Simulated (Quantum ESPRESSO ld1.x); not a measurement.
Problem. The mean radii <r> (bohr) of the occupied orbitals of an atom or ion are listed with their occupations. All-electron calculation, scalar-relativistic Kohn-Sham, LDA (Slater exchange, Perdew-Zunger correlation), spin-polarised, spherical densities, point nucleus. Program: ld1.x of Quantum ESPRESSO 7.5.

| orbital | occ. | <r> |
|---|---|---|
| 1s up | 1 | 0.01158 |
| 1s down | 1 | 0.01158 |
| 2s up | 1 | 0.04859 |
| 2s down | 1 | 0.04859 |
| 2p up | 3 | 0.04693 |
| 2p down | 3 | 0.04693 |
| 3s up | 1 | 0.1259 |
| 3s down | 1 | 0.1259 |
| 3p up | 3 | 0.1329 |
| 3p down | 3 | 0.1329 |
| 3d up | 5 | 0.1216 |
| 3d down | 5 | 0.1216 |
| 4s up | 1 | 0.2699 |
| 4s down | 1 | 0.2699 |
| 4p up | 3 | 0.2962 |
| 4p down | 3 | 0.2962 |
| 4d up | 5 | 0.3058 |
| 4d down | 5 | 0.3058 |
| 4f up | 7 | 0.2946 |
| 4f down | 7 | 0.2946 |
| 5s up | 1 | 0.5442 |
| 5s down | 1 | 0.5440 |
| 5p up | 3 | 0.6207 |
| 5p down | 3 | 0.6205 |
| 5d up | 5 | 0.7147 |
| 5d down | 5 | 0.7145 |
| 6s up | 1 | 1.192 |
| 6s down | 1 | 1.192 |
| 6p up | 3 | 1.532 |
| 6p down | 3 | 1.526 |
| 5f up | 7 | 1.020 |
| 5f down | 6 | 1.017 |
| 7s up | 1 | 3.212 |
| 6d up | 1 | 2.714 |

Name the element and its charge. Open shells, if any, are filled with parallel spins first.

Solution. Z = 102, nobelium, charge +1: No+ in [Rn] 5f13 6d1 7s1. The 1s radius gives Z: for a bare nucleus <r> = (2 gamma + 1)/(2Z) with gamma = sqrt(1 - (Z/c)^2), 0.01145 bohr for Z = 102, and screening makes it slightly larger (0.01158 here). The occupations add up to 101, and the charge is Z minus that.

Timing: the run behind this needed 2.6 s (wall time) on one thread (processor not recorded).
